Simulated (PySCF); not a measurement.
[Mn(CN)3]- holds Mn(II), d5, at total charge -1. The structure is a model geometry with rigid ligands and bond lengths from ionic radii, not a minimum; coordination trigonal planar, point group D3h, metal–donor distances 1.89 Å.

Method (PySCF 2.14, density fitting): CASSCF(5,5) with orbitals averaged over all microstates of the shell, strongly contracted NEVPT2 on the averaged canonical orbitals; basis x2c-TZVPall on the metal, x2c-SVPall elsewhere; spin-free X2C; IEF-PCM water; spin-orbit coupling by state interaction with the mean-field operator over all roots.

CASSCF energies above the lowest CASSCF root:

| state | CASSCF / cm⁻¹ |
| --- | --- |
| 6A1' | 0 |
| 4A2'' | 24731 |
| 4A1'' | 25619 |
| 4E'' | 25708 |
| 4E' | 26440 |
| 4E' | 26786 |
| 4A1' | 27656 |
| 4E'' | 29739 |
| 4A2' | 31697 |
| 4A1' | 32544 |
| 4E' | 33280 |
| 4E'' | 36116 |
| 2E' | 36619 |
| 2A1'' | 37299 |
| 2A2'' | 37304 |
| 2E'' | 37613 |
| 2A1' | 37894 |
| 2E' | 38750 |
| 2E'' | 39210 |
| 2A1'' | 41382 |
| 2A2'' | 41806 |
| 2E'' | 42551 |

How does dynamic correlation (SC-NEVPT2) move these states?


```csv
state,NEVPT2 / cm⁻¹,shift / cm⁻¹
6A1',0,0
4A2'',20776,-3955
4A1'',21622,-3997
4E'',21609,-4099
4E',23305,-3134
4E',23690,-3096
4A1',25056,-2601
4E'',25516,-4224
4A2',27180,-4517
4A1',28014,-4531
4E',28296,-4983
4E'',31673,-4442
2E',31814,-4804
2A1'',33327,-3972
2A2'',33085,-4218
2E'',33736,-3877
2A1',33891,-4003
2E',35384,-3365
2E'',35964,-3245
2A1'',33942,-7440
2A2'',34291,-7515
2E'',35654,-6896
```

The geometry is a model, and the complex may not exist in this form. Gaps between spin states lean to high spin in this active space.

Timing: the PySCF run behind this (7 atoms in its input) took 34 s on one thread of Intel Xeon Platinum 8259CL, with a peak memory of 0.33 GiB. The host was shared with other jobs, which can slow a run.
